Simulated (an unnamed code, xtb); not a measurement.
Final energies of H6S2Si2 (drawn as [SiH3]S[SiH2]S), multiplicity 1 in kcal/mol relative to the start "H10 moved onto Si3", each level at its own relaxed geometry (xtb for GFN2-xTB, else the unnamed code in def2-TZVP; the unnamed code runs restricted). A star marks a level that ends at another structure (bonds, symmetry or shape) than PBE0. These are local relaxations, not a global search.

The structure taken as zero, at PBE0/def2-TZVP:

```xyz
10

Si     1.6762     0.5440     0.3635
S      0.7797    -1.3735     0.0143
Si    -1.2675    -0.8037     0.1712
S     -1.8100     0.8511    -1.0633
H      1.7631     1.3360    -0.8863
H      0.8949     1.2937     1.3794
H      3.0419     0.2653     0.8709
H     -1.6042    -0.3368     1.5370
H     -2.0269    -2.0281    -0.1756
H     -1.4473     0.2520    -2.2109
```
Charge 0, spin multiplicity 1.

Some of these ends are very flat (a mode under 20 cm⁻¹), so their symmetry is not resolved and earns no star.

| start | ends at PBE0 as | GFN2-xTB | PBE | PBE0 |
|---|---|---|---|---|
| bond Si3-H8 stretched by 0.5 A | same bonds (C1); against the zero: another conformation, S–Si–S–Si torsions 91° against 52° | 0.0 | 0.8 | ? |
| H9 moved onto Si1 | lost Si–H; formed S–H (bonds: 2 H–S, 4 H–Si, 3 S–Si) (C1) | 23.7* | 44.8 | ? |
| H10 moved onto Si3 | same bonds (C1) | 0.0 | 0.0 | 0.0 |

Task: Estimate the withheld PBE0 energies.

Result: 
- bond Si3-H8 stretched by 0.5 A, PBE0: 0.9
- H9 moved onto Si1, PBE0: 48.7

* H9 moved onto Si1, GFN2-xTB: complex of H4Si + H2S2Si (closest contact Si···H 3.0 Å), S=[SiH]S.[SiH4] (C1).
